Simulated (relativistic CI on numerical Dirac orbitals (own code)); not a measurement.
**Level scheme of Ra19+**

Method of calculation: Dirac-Coulomb-Breit CI, orbitals from a KLI potential per configuration, model QED, unscaled Slater integrals (own radial code, finite nucleus).

Configuration list (outside the closed core [Kr] 4d10): 4f14 5s2 5p6 5d, 4f14 5s2 5p6 5f, 4f14 5s2 5p5 5d2, 4f14 5s2 5p6 6s, 4f14 5s 5p6 5d2, 4f14 5s2 5p6 5g, 4f14 5s2 5p5 5d 5f, 4f14 5s2 5p6 6p, 4f14 5s2 5p6 6d, 4f14 5s 5p6 5d 5f, 4f14 5s2 5p5 5d 5g, 4f14 5s2 5p5 5d 6s, 4f14 5s2 5p6 7s, 4f14 5s2 5p6 6f, 4f14 5s 5p6 5d 5g, 4f14 5s2 5p6 7p, 4f14 5s2 5p5 5d 6p, 4f13 5s2 5p6 5d2, 4f14 5s2 5p6 7d, 4f14 5s2 5p6 8s, 4f14 5p6 5d3, 4f14 5p5 5d4, 4f14 5p5 5d3 5f, 4f14 5p6 5d 5f2, 4f14 5p6 5f3, 4f14 5p5 5d2 5f2, 4f14 5p6 5f2 6s, 4f14 5p6 5f2 5g, 4f14 5p5 5d 5f3. Double excitations out of closed p, d and f shells are left out; levels of such configurations are missing from the list, as are those of other unlisted configurations, and high levels can miss mixing partners. These lack a partner that the ground configuration has and come out too high: 4f14 5s2 5p5 5d 5g, 4f14 5s2 5p5 5d 6s, 4f14 5s2 5p5 5d 6p, 4f13 5s2 5p6 5d2, 4f14 5s2 5p6 6p.

The lowest level is 4f14 5s2 5p6 5d 2D_3/2, with 100 % of that term; Hund's rules for 4f14 5s2 5p6 5d give 2D with J = 3/2, in agreement.

| No. | Configuration | Term | J | E (eV) | % | Landé g | jj configuration (%) |
| --- | --- | --- | --- | --- | --- | --- | --- |
| 1 | 4f14 5s2 5p6 5d | 2D | 3/2 | 0.000 | 100 | 0.798 | 5d3/2 (100) |
| 2 | 4f14 5s2 5p6 5d | 2D | 5/2 | 7.691 | 99 | 1.199 | 5d5/2 (99) |
| 3 | 4f14 5s2 5p5 5d2 | 4D° | 1/2 | 84.269 | 89 | 0.095 | 5p3/2^3 5d3/2^2 (86) |
| 4 | 4f14 5s2 5p5 5d2 | 4D° | 3/2 | 84.360 | 51 | 1.015 | 5p3/2^3 5d3/2^2 (94) |
| 5 | 4f14 5s2 5p5 5d2 | 4F° | 5/2 | 86.162 | 38 | 1.038 | 5p3/2^3 5d3/2^2 (91) |
| 6 | 4f14 5s2 5p5 5d2 | 4G° | 7/2 | 87.314 | 35 | 1.029 | 5p3/2^3 5d3/2^2 (96) |
| 7 | 4f14 5s2 5p5 5d2 | 4D° | 5/2 | 90.757 | 45 | 1.307 | 5p3/2^3 5d3/2 5d5/2 (96) |
| 8 | 4f14 5s2 5p5 5d2 | 4P° | 3/2 | 90.824 | 33 | 1.384 | 5p3/2^3 5d3/2^2 (88) |
| 9 | 4f14 5s2 5p5 5d2 | 4G° | 9/2 | 92.441 | 71 | 1.183 | 5p3/2^3 5d3/2 5d5/2 (99) |
| 10 | 4f14 5s2 5p5 5d2 | 4D° | 7/2 | 92.463 | 48 | 1.296 | 5p3/2^3 5d3/2 5d5/2 (89) |
| 11 | 4f14 5s2 5p5 5d2 | 2D° | 3/2 | 93.743 | 39 | 1.068 | 5p3/2^3 5d3/2 5d5/2 (89) |
| 12 | 4f14 5s2 5p5 5d2 | 4P° | 5/2 | 93.905 | 40 | 1.217 | 5p3/2^3 5d3/2 5d5/2 (95) |
| 13 | 4f14 5s2 5p5 5d2 | 4G° | 11/2 | 94.409 | 52 | 1.185 | 5p3/2^3 5d3/2 5d5/2 (88) |
| 14 | 4f14 5s2 5p5 5d2 | 2G° | 7/2 | 95.311 | 46 | 1.060 | 5p3/2^3 5d3/2 5d5/2 (98) |
| 15 | 4f14 5s2 5p5 5d2 | 4P° | 1/2 | 96.298 | 35 | 1.645 | 5p3/2^3 5d3/2 5d5/2 (97) |
| 16 | 4f14 5s2 5p5 5d2 | 2F° | 7/2 | 97.474 | 38 | 1.176 | 5p3/2^3 5d3/2 5d5/2 (93) |
| 17 | 4f14 5s2 5p5 5d2 | 2D° | 5/2 | 97.845 | 41 | 1.204 | 5p3/2^3 5d3/2 5d5/2 (93) |
| 18 | 4f14 5s2 5p5 5d2 | 2D° | 3/2 | 98.561 | 32 | 1.351 | 5p3/2^3 5d3/2 5d5/2 (94) |
| 19 | 4f14 5s2 5p5 5d2 | 2G° | 9/2 | 98.836 | 52 | 1.156 | 5p3/2^3 5d3/2 5d5/2 (87) |
| 20 | 4f14 5s2 5p6 6s | 2S | 1/2 | 100.532 | 99 | 2.001 | 6s (99) |
| 21 | 4f14 5s2 5p5 5d2 | 2H° | 11/2 | 100.600 | 52 | 1.176 | 5p3/2^3 5d5/2^2 (88) |
| 22 | 4f14 5s2 5p5 5d2 | 2F° | 5/2 | 101.626 | 47 | 1.012 | 5p3/2^3 5d5/2^2 (49) |
| 23 | 4f14 5s2 5p5 5d2 | 2D° | 5/2 | 101.784 | 38 | 1.081 | 5p3/2^3 5d5/2^2 (53) |
| 24 | 4f14 5s2 5p5 5d2 | 2F° | 7/2 | 102.151 | 44 | 1.222 | 5p3/2^3 5d5/2^2 (84) |
| 25 | 4f14 5s2 5p5 5d2 | 2G° | 9/2 | 103.351 | 53 | 1.141 | 5p3/2^3 5d5/2^2 (86) |
| 26 | 4f14 5s2 5p5 5d2 | 2P° | 1/2 | 104.593 | 62 | 1.188 | 5p3/2^3 5d5/2^2 (94) |
| 27 | 4f14 5s2 5p5 5d2 | 2D° | 3/2 | 105.017 | 36 | 0.851 | 5p3/2^3 5d3/2 5d5/2 (84) |
| 28 | 4f14 5s2 5p5 5d2 | 2F° | 7/2 | 108.425 | 39 | 1.161 | 5p3/2^3 5d5/2^2 (79) |
| 29 | 4f14 5s2 5p5 5d2 | 2P° | 1/2 | 110.055 | 58 | 0.680 | 5p3/2^3 5d3/2 5d5/2 (77) |
| 30 | 4f14 5s2 5p5 5d2 | 2P° | 3/2 | 110.383 | 64 | 1.263 | 5p3/2^3 5d5/2^2 (97) |
| 31 | 4f14 5s2 5p5 5d2 | 2P° | 3/2 | 115.474 | 42 | 1.375 | 5p3/2^3 5d5/2^2 (82) |
| 32 | 4f14 5s2 5p5 5d2 | 2D° | 5/2 | 116.096 | 40 | 1.161 | 5p3/2^3 5d5/2^2 (73) |
| 33 | 4f14 5s2 5p6 5f | 2F° | 7/2 | 119.389 | 67 | 1.111 | 5f7/2 (67) |
| 34 | 4f14 5s2 5p6 5f | 2F° | 5/2 | 119.711 | 60 | 0.833 | 5f5/2 (60) |
| 35 | 4f14 5s2 5p6 6p | 2P° | 1/2 | 125.951 | 98 | 0.664 | 6p1/2 (98) |
| 36 | 4f14 5s2 5p5 5d2 | 2F° | 5/2 | 135.649 | 45 | 0.764 | 5p1/2 5p3/2^4 5d3/2^2 (78) |
| 37 | 4f14 5s2 5p5 5d2 | 4G° | 7/2 | 139.057 | 46 | 1.022 | 5p1/2 5p3/2^4 5d3/2 5d5/2 (99) |
| 38 | 4f14 5s2 5p5 5d2 | 2D° | 5/2 | 139.910 | 31 | 1.073 | 5p1/2 5p3/2^4 5d3/2 5d5/2 (95) |
| 39 | 4f14 5s2 5p5 5d2 | 4D° | 3/2 | 140.572 | 40 | 1.092 | 5p1/2 5p3/2^4 5d3/2 5d5/2 (98) |
| 40 | 4f14 5s2 5p5 5d2 | 4P° | 1/2 | 141.063 | 41 | 1.661 | 5p1/2 5p3/2^4 5d3/2 5d5/2 (99) |
| 41 | 4f14 5s2 5p5 5d2 | 2H° | 9/2 | 141.870 | 42 | 1.051 | 5p1/2 5p3/2^4 5d3/2 5d5/2 (95) |
| 42 | 4f14 5s2 5p6 6p | 2P° | 3/2 | 143.063 | 99 | 1.332 | 6p3/2 (99) |
| 43 | 4f14 5s2 5p5 5d2 | 2P° | 1/2 | 143.977 | 56 | 0.718 | 5p1/2 5p3/2^4 5d3/2^2 (86) |
| 44 | 4f14 5s2 5p5 5d2 | 4D° | 7/2 | 147.222 | 43 | 1.263 | 5p1/2 5p3/2^4 5d5/2^2 (95) |
| 45 | 4f14 5s2 5p5 5d2 | 2D° | 3/2 | 147.821 | 65 | 0.870 | 5p1/2 5p3/2^4 5d3/2^2 (83) |

Energies count from the lowest computed level; ° marks odd parity. Filled j subshells are mostly left out of the jj labels.

The mean weight of the leading LS term, summed over parents, in these 45 levels is 53 %, and that of the leading jj configuration (from the same eigenvectors) 88 %, so jj coupling describes them better and the LS labels are nominal.

At this charge energies of transitions that change n are usually good to better than 1 %, and those within a shell (Δn = 0) to a few per cent.

LS names give the leading component of a level, which can be under half, so a name can repeat, a term be missing and a line seem to break the LS rules.

Run time: the run behind this took 12 s of wall time on one thread of Arm Neoverse V2. The host was shared with other jobs, which can slow a run.
